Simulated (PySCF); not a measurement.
PySCF input file for Si(H)(Et)(OH)2 (C2H8O2Si), SMILES CC[SiH](O)O, PBE/def2-TZVP. Geometry: PBE0-D3(BJ)/def2-SVP. One conformer was computed; it need not be the lowest.

```python
import numpy as np
from pyscf import gto, scf, dft, lo
from pyscf.data import radii
from pyscf.prop.polarizability import rks as pol

mol = gto.M(
    atom='''
    Si    0.50077612    0.19542509    0.27890601
    O     0.46866484    1.29024753   -0.97802370
    O     1.83321292   -0.79953059    0.22883549
    C    -0.98200718   -0.90552455    0.08241009
    C    -2.31094101   -0.15619793    0.04898691
    H     0.51079330    0.97318932    1.56208548
    H     0.90221771    2.13604557   -0.84201600
    H     2.69032344   -0.40809342    0.41513849
    H    -0.82866775   -1.47537692   -0.85087714
    H    -0.96302268   -1.65250276    0.89442910
    H    -3.16228803   -0.83839793   -0.09958113
    H    -2.32587090    0.58240563   -0.76697275
    H    -2.49168356    0.39137851    0.98823355
    ''',
    basis='def2-TZVP',
    charge=0,
    spin=0,
    max_memory=1600,
    verbose=4,
)
mf = dft.RKS(mol, xc='pbe').density_fit(auxbasis='def2-universal-jkfit')
mf.grids.level = 3
mf.conv_tol = 1e-10
mf.max_cycle = 100
mf.kernel()
mf.analyze()

# [left out here: the lines that compute and print the populations, bond orders and multipoles]
```

Program output:

```
PySCF version 2.14.0

[INPUT] verbose = 4
[INPUT] num. atoms = 13
[INPUT] num. electrons = 50
[INPUT] charge = 0
[INPUT] spin (= nelec alpha-beta = 2S) = 0
[INPUT] symmetry False subgroup None
[INPUT] Mole.unit = angstrom
[INPUT] Symbol           X                Y                Z      unit          X                Y                Z       unit  Magmom
[INPUT]  1 Si     0.500776120000   0.195425090000   0.278906010000 AA    0.946329716522   0.369299897968   0.527055973395 Bohr   0.0
[INPUT]  2 O      0.468664840000   1.290247530000  -0.978023700000 AA    0.885648191813   2.438214464597  -1.848196936334 Bohr   0.0
[INPUT]  3 O      1.833212920000  -0.799530590000   0.228835490000 AA    3.464270346814  -1.510893843312   0.432436403681 Bohr   0.0
[INPUT]  4 C     -0.982007180000  -0.905524550000   0.082410090000 AA   -1.855724622556  -1.711193398570   0.155732500001 Bohr   0.0
[INPUT]  5 C     -2.310941010000  -0.156197930000   0.048986910000 AA   -4.367045598926  -0.295171308924   0.092571843589 Bohr   0.0
[INPUT]  6 H      0.510793300000   0.973189320000   1.562085480000 AA    0.965259443263   1.839061282152   2.951913740360 Bohr   0.0
[INPUT]  7 H      0.902217710000   2.136045570000  -0.842016000000 AA    1.704944376632   4.036541116890  -1.591179632502 Bohr   0.0
[INPUT]  8 H      2.690323440000  -0.408093420000   0.415138490000 AA    5.083974488098  -0.771184797037   0.784498049865 Bohr   0.0
[INPUT]  9 H     -0.828667750000  -1.475376920000  -0.850877140000 AA   -1.565955095760  -2.788058309304  -1.607924760253 Bohr   0.0
[INPUT] 10 H     -0.963022680000  -1.652502760000   0.894429100000 AA   -1.819849116945  -3.122777636488   1.690226036841 Bohr   0.0
[INPUT] 11 H     -3.162288030000  -0.838397930000  -0.099581130000 AA   -5.975858303690  -1.584342471102  -0.188181062875 Bohr   0.0
[INPUT] 12 H     -2.325870900000   0.582405630000  -0.766972750000 AA   -4.395259002096   1.100587134105  -1.449368442505 Bohr   0.0
[INPUT] 13 H     -2.491683560000   0.391378510000   0.988233550000 AA   -4.708599517481   0.739598194940   1.867490756607 Bohr   0.0

nuclear repulsion = 249.636627968968
number of shells = 89
number of NR pGTOs = 311
number of NR cGTOs = 209
basis = def2-TZVP
ecp = {}


[settings echo left out]
init E= -520.898992813439
  HOMO = -0.337849601401579  LUMO = -0.0475189111036877  gap/eV = 7.90030
cycle= 1 E= -520.468272295284  delta_E= 0.431  |g|= 1.24  |ddm|=  2.6
  HOMO = -0.0663809611710006  LUMO = 0.0302122018657429  gap/eV = 2.62843
cycle= 2 E= -519.361195682611  delta_E= 1.11  |g|= 2.62  |ddm|= 3.82
  HOMO = -0.239779723083963  LUMO = -0.0169047863607167  gap/eV = 6.06474
cycle= 3 E= -520.740719482075  delta_E= -1.38  |g|= 0.236  |ddm|= 3.32
  HOMO = -0.260623110332833  LUMO = -0.0117253191474341  gap/eV = 6.77285
cycle= 4 E= -520.748912012494  delta_E= -0.00819  |g|= 0.156  |ddm|= 0.293
  HOMO = -0.254151945597603  LUMO = -0.0112598063995886  gap/eV = 6.60943
cycle= 5 E= -520.754737461357  delta_E= -0.00583  |g|= 0.0241  |ddm|= 0.118
  HOMO = -0.253252848663954  LUMO = -0.011196739286666  gap/eV = 6.58668
cycle= 6 E= -520.754889282553  delta_E= -0.000152  |g|= 0.00906  |ddm|= 0.0278
  HOMO = -0.25319965292434  LUMO = -0.0113159194986925  gap/eV = 6.58199
cycle= 7 E= -520.754902886872  delta_E= -1.36e-05  |g|= 0.00373  |ddm|= 0.00746
  HOMO = -0.253290994876848  LUMO = -0.011374348663197  gap/eV = 6.58289
cycle= 8 E= -520.754905283487  delta_E= -2.4e-06  |g|= 0.00106  |ddm|= 0.00308
  HOMO = -0.253317429816457  LUMO = -0.0113752569602504  gap/eV = 6.58358
cycle= 9 E= -520.7549055236  delta_E= -2.4e-07  |g|= 0.000249  |ddm|= 0.000865
  HOMO = -0.253313500826806  LUMO = -0.0113746490228297  gap/eV = 6.58349
cycle= 10 E= -520.754905536097  delta_E= -1.25e-08  |g|= 8.8e-05  |ddm|= 0.000201
  HOMO = -0.253318141388284  LUMO = -0.0113760583489689  gap/eV = 6.58358
cycle= 11 E= -520.754905538038  delta_E= -1.94e-09  |g|= 1.54e-05  |ddm|= 7.59e-05
  HOMO = -0.253316255896344  LUMO = -0.0113755545403963  gap/eV = 6.58354
cycle= 12 E= -520.754905538093  delta_E= -5.55e-11  |g|= 3.4e-06  |ddm|= 1.61e-05
  HOMO = -0.253316513472551  LUMO = -0.0113757265106476  gap/eV = 6.58354
Extra cycle  E= -520.754905538091  delta_E= 1.82e-12  |g|= 4.92e-06  |ddm|= 6.69e-06
converged SCF energy = -520.754905538091
**** SCF Summaries ****
Total Energy =                        -520.754905538091180
Nuclear Repulsion Energy =             249.636627968967588
One-electron Energy =                -1213.335821871422240
Two-electron Energy =                  442.944288364363558
Two-electron Coulomb Energy =          494.566028051840590
DFT Exchange-Correlation Energy =      -51.621739687477032
HOMO-LUMO gap [eV] =                     6.583544148002946
**** MO energy ****
MO #1   energy= -65.4156888123504  occ= 2
MO #2   energy= -18.7468925320754  occ= 2
MO #3   energy= -18.7462797657991  occ= 2
MO #4   energy= -9.87422011265885  occ= 2
MO #5   energy= -9.8697810972603   occ= 2
MO #6   energy= -5.05780303971326  occ= 2
[...]
pop of  1 O 3py           0.00432
pop of  1 O 3pz           0.00477
pop of  1 O 4px           0.00024
pop of  1 O 4py           0.00061
pop of  1 O 4pz           0.00095
pop of  1 O 3dxy          0.00194
pop of  1 O 3dyz          0.00324
pop of  1 O 3dz^2         0.00289
pop of  1 O 3dxz          0.00239
pop of  1 O 3dx2-y2       0.00106
pop of  1 O 4dxy          0.00013
pop of  1 O 4dyz          0.00044
pop of  1 O 4dz^2         0.00031
pop of  1 O 4dxz          0.00030
pop of  1 O 4dx2-y2       0.00011
pop of  1 O 4f-3          0.00016
pop of  1 O 4f-2          0.00009
pop of  1 O 4f-1          0.00030
pop of  1 O 4f+0          0.00003
pop of  1 O 4f+1          0.00002
pop of  1 O 4f+2          0.00017
pop of  1 O 4f+3          0.00041
pop of  2 O 1s            1.99993
pop of  2 O 2s            1.64273
pop of  2 O 3s            0.00354
pop of  2 O 4s            0.00119
pop of  2 O 5s            0.00013
pop of  2 O 2px           1.42866
pop of  2 O 2py           1.76561
pop of  2 O 2pz           1.86268
pop of  2 O 3px           0.00431
pop of  2 O 3py           0.00400
pop of  2 O 3pz           0.00569
pop of  2 O 4px           0.00075
pop of  2 O 4py           0.00090
pop of  2 O 4pz           0.00018
pop of  2 O 3dxy          0.00439
pop of  2 O 3dyz          0.00236
pop of  2 O 3dz^2         0.00259
pop of  2 O 3dxz          0.00042
pop of  2 O 3dx2-y2       0.00180
pop of  2 O 4dxy          0.00042
pop of  2 O 4dyz          0.00025
pop of  2 O 4dz^2         0.00034
pop of  2 O 4dxz          0.00008
pop of  2 O 4dx2-y2       0.00021
pop of  2 O 4f-3          0.00040
pop of  2 O 4f-2          0.00004
pop of  2 O 4f-1          0.00012
pop of  2 O 4f+0          0.00019
pop of  2 O 4f+1          0.00025
pop of  2 O 4f+2          0.00008
pop of  2 O 4f+3          0.00011
pop of  3 C 1s            1.99985
pop of  3 C 2s            1.05654
pop of  3 C 3s            0.00167
pop of  3 C 4s            0.00260
pop of  3 C 5s            0.00023
pop of  3 C 2px           1.11471
pop of  3 C 2py           1.14624
pop of  3 C 2pz           1.12979
pop of  3 C 3px           0.00177
pop of  3 C 3py           0.00220
pop of  3 C 3pz           0.00197
pop of  3 C 4px           0.00097
pop of  3 C 4py           0.00044
pop of  3 C 4pz           0.00039
pop of  3 C 3dxy          0.00161
pop of  3 C 3dyz          0.00083
pop of  3 C 3dz^2         0.00091
pop of  3 C 3dxz          0.00058
pop of  3 C 3dx2-y2       0.00042
pop of  3 C 4dxy          0.00021
pop of  3 C 4dyz          0.00051
pop of  3 C 4dz^2         0.00018
pop of  3 C 4dxz          0.00024
pop of  3 C 4dx2-y2       0.00046
pop of  3 C 4f-3          0.00064
pop of  3 C 4f-2          0.00007
pop of  3 C 4f-1          0.00112
pop of  3 C 4f+0          0.00010
pop of  3 C 4f+1          0.00006
pop of  3 C 4f+2          0.00010
pop of  3 C 4f+3          0.00009
pop of  4 C 1s            1.99985
pop of  4 C 2s            1.02916
pop of  4 C 3s            0.00207
pop of  4 C 4s            0.00082
pop of  4 C 5s            0.00003
pop of  4 C 2px           1.04821
pop of  4 C 2py           1.10958
pop of  4 C 2pz           1.13415
pop of  4 C 3px           0.00226
pop of  4 C 3py           0.00184
pop of  4 C 3pz           0.00170
pop of  4 C 4px           0.00059
pop of  4 C 4py           0.00041
pop of  4 C 4pz           0.00024
pop of  4 C 3dxy          0.00088
pop of  4 C 3dyz          0.00105
pop of  4 C 3dz^2         0.00073
pop of  4 C 3dxz          0.00012
pop of  4 C 3dx2-y2       0.00052
pop of  4 C 4dxy          0.00028
pop of  4 C 4dyz          0.00023
pop of  4 C 4dz^2         0.00012
pop of  4 C 4dxz          0.00012
pop of  4 C 4dx2-y2       0.00009
pop of  4 C 4f-3          0.00055
pop of  4 C 4f-2          0.00007
pop of  4 C 4f-1          0.00103
pop of  4 C 4f+0          0.00008
pop of  4 C 4f+1          0.00004
pop of  4 C 4f+2          0.00007
pop of  4 C 4f+3          0.00008
pop of  5 H 1s            1.14319
pop of  5 H 2s            0.00310
pop of  5 H 3s            0.00171
pop of  5 H 2px           0.00021
pop of  5 H 2py           0.00127
pop of  5 H 2pz           0.00292
pop of  6 H 1s            0.63592
pop of  6 H 2s            0.00666
pop of  6 H 3s            0.00622
pop of  6 H 2px           0.00155
pop of  6 H 2py           0.00080
pop of  6 H 2pz           0.00147
pop of  7 H 1s            0.63751
pop of  7 H 2s            0.00668
pop of  7 H 3s            0.00619
pop of  7 H 2px           0.00063
pop of  7 H 2py           0.00150
pop of  7 H 2pz           0.00165
pop of  8 H 1s            0.86296
pop of  8 H 2s            0.00419
pop of  8 H 3s            0.00241
pop of  8 H 2px           0.00012
pop of  8 H 2py           0.00024
pop of  8 H 2pz           0.00038
pop of  9 H 1s            0.86563
pop of  9 H 2s            0.00361
pop of  9 H 3s            0.00232
pop of  9 H 2px           0.00012
pop of  9 H 2py           0.00033
pop of  9 H 2pz           0.00031
pop of  10 H 1s           0.87819
pop of  10 H 2s           0.00357
pop of  10 H 3s           0.00233
pop of  10 H 2px          0.00038
pop of  10 H 2py          0.00025
pop of  10 H 2pz          0.00006
pop of  11 H 1s           0.87330
pop of  11 H 2s           0.00394
pop of  11 H 3s           0.00247
pop of  11 H 2px          0.00007
pop of  11 H 2py          0.00030
pop of  11 H 2pz          0.00035
pop of  12 H 1s           0.88303
pop of  12 H 2s           0.00349
pop of  12 H 3s           0.00230
pop of  12 H 2px          0.00009
pop of  12 H 2py          0.00020
pop of  12 H 2pz          0.00042
 [note: PySCF takes these on meta-Lowdin orbitals]
 ** Mulliken atomic charges  **
charge of    0Si =      1.13299
charge of    1O =     -0.73767
charge of    2O =     -0.73434
charge of    3C =     -0.46750
charge of    4C =     -0.33695
charge of    5H =     -0.15240
charge of    6H =      0.34737
charge of    7H =      0.34585
charge of    8H =      0.12969
charge of    9H =      0.12768
charge of   10H =      0.11521
charge of   11H =      0.11958
charge of   12H =      0.11048
Dipole moment(X, Y, Z, Debye):  0.91202,  1.33792,  0.75234
Mulliken charges [ 0.4789 -0.4802 -0.4752 -0.271  -0.3694 -0.0888  0.3061  0.3022  0.1173
  0.1131  0.1197  0.1331  0.114 ] spin [0. 0. 0. 0. 0. 0. 0. 0. 0. 0. 0. 0. 0.]
lowdin charges [-0.0142 -0.1045 -0.1027 -0.3934 -0.3375 -0.0527  0.1689  0.1683  0.1523
  0.148   0.1193  0.1262  0.122 ] spin [0. 0. 0. 0. 0. 0. 0. 0. 0. 0. 0. 0. 0.]
meta_lowdin charges [ 1.133  -0.7377 -0.7343 -0.4675 -0.337  -0.1524  0.3474  0.3459  0.1297
  0.1277  0.1152  0.1196  0.1105] spin [0. 0. 0. 0. 0. 0. 0. 0. 0. 0. 0. 0. 0.]
IAO charges [ 1.2769 -0.7842 -0.7804 -0.58   -0.4215 -0.1873  0.3655  0.3638  0.1589
  0.1564  0.1441  0.1486  0.1391] spin [0. 0. 0. 0. 0. 0. 0. 0. 0. 0. 0. 0. 0.]
bond order Si1-O2: Mayer 1.214, Wiberg (Lowdin) 1.667
bond order Si1-O3: Mayer 1.244, Wiberg (Lowdin) 1.683
bond order Si1-C4: Mayer 1.014, Wiberg (Lowdin) 1.125
bond order Si1-C5: Mayer 0.032, Wiberg (Lowdin) 0.170
bond order C4-C5: Mayer 0.995, Wiberg (Lowdin) 1.325
bond order Si1-H6: Mayer 0.902, Wiberg (Lowdin) 0.891
bond order Si1-H7: Mayer 0.031, Wiberg (Lowdin) 0.108
bond order O2-H7: Mayer 0.888, Wiberg (Lowdin) 1.028
bond order Si1-H8: Mayer 0.033, Wiberg (Lowdin) 0.108
bond order O3-H8: Mayer 0.888, Wiberg (Lowdin) 1.027
bond order Si1-H9: Mayer 0.028, Wiberg (Lowdin) 0.100
bond order C4-H9: Mayer 0.927, Wiberg (Lowdin) 0.831
bond order C4-H10: Mayer 0.932, Wiberg (Lowdin) 0.837
bond order C5-H11: Mayer 0.962, Wiberg (Lowdin) 0.906
bond order C5-H12: Mayer 0.966, Wiberg (Lowdin) 0.903
bond order C5-H13: Mayer 0.968, Wiberg (Lowdin) 0.905
dipole / D [0.912  1.3379 0.7523] traceless quadrupole (Buckingham) / D A [[ 5.397   6.7959  1.0873]
 [ 6.7959  0.612  -0.2235]
 [ 1.0873 -0.2235 -6.009 ]]
ESP charges [ 0.6662 -0.6422 -0.7076  0.0445 -0.4399 -0.176   0.3977  0.4321  0.0694
  0.0224  0.1068  0.1206  0.1059]
Isotropic polarizability 58.0448628276
Polarizability anisotropy 11.1696333463
```

Self-consistency was reached.

Cost: very roughly 80 core-seconds.
